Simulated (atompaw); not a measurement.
**PBEsol PAW (atompaw) dataset for neptunium (Np), scalar-relativistic all-electron reference.**

- Element: neptunium
- Generator: atompaw 4.2.0.5
- Type: PAW
- Functional: PBEsol
- Relativity: scalar-relativistic
- Frozen core: [Xe] 4f14 5d10
- Valence charge: 15
- Reference configuration: 5f4 6s2 6p6 6d1 7s1 7p0 (charge +1)
- Partial waves: 6s (bound): rc 1.70 bohr; 7s (bound): rc 3.00 bohr; 6p (bound): rc 1.95 bohr; 7p (bound, empty): rc 3.00 bohr; 6d (bound): rc 3.00 bohr; 6d channel at -0.15 Ry: rc 3.00 bohr; 5f (bound): rc 3.00 bohr; 5f channel at 0.05 Ry: rc 1.95 bohr
- Local potential: vpsmatchnc scheme with l = 4 at -0.5 Ry, radius 2.20 bohr
- Core correction: smooth core density matched at 1.80 bohr
- Augmentation charge: sinc compensation charge, radius 2.20 bohr; PAW radius 3.00 bohr; waves and projectors: custom polynom2 7 10 vanderbiltortho

All-electron outer shells of the reference configuration (PBEsol, scalar-relativistic, ld1.x):

```json
{"shell": "5p", "level (eV)": "-223.44", "outermost node (bohr)": "0.40", "outermost maximum (bohr)": "0.69"}
{"shell": "5d", "level (eV)": "-110.78", "outermost node (bohr)": "0.42", "outermost maximum (bohr)": "0.78"}
{"shell": "6s", "level (eV)": "-56.21", "outermost node (bohr)": "0.76", "outermost maximum (bohr)": "1.32"}
{"shell": "6p", "level (eV)": "-30.20", "outermost node (bohr)": "0.87", "outermost maximum (bohr)": "1.58"}
{"shell": "5f", "level (eV)": "-10.45", "outermost node (bohr)": "0.43", "outermost maximum (bohr)": "1.02"}
{"shell": "7s", "level (eV)": "-9.48", "outermost node (bohr)": "1.70", "outermost maximum (bohr)": "3.25"}
{"shell": "6d", "level (eV)": "-7.93", "outermost node (bohr)": "1.05", "outermost maximum (bohr)": "2.29"}
{"shell": "7p", "level (eV)": "-5.34", "outermost node (bohr)": "2.14", "outermost maximum (bohr)": "4.34"}
```

(1) Estimate the cutoffs (Ry, on a coarse ladder) from which the occupation-weighted sum of valence levels, in a spherical-Bessel basis at the reference potential, stays within 10 and 1 mRy of its value at 400 Ry.

(2) What does a ghost test show?

(3) Is the overlap operator S = 1 + Σ q|β⟩⟨β| positive definite (Bessel basis up to 400 Ry)?

Answers

(1) 18 Ry and 45 Ry.

(2) Ghost states, extra bound levels that the all-electron valence spectrum of the same l lacks: s at -76.6 eV, p at -15.2 eV. A true bound ghost makes a file unfit for plane-wave use. The logarithmic derivative shows an extra or strongly shifted pseudo pole above the reference energy (d near 0.80 Ry).

(3) Yes: its lowest eigenvalue is 0.32 (s channel).

Timing: the atompaw run behind this took 13 s of wall time on one thread (processor not recorded).
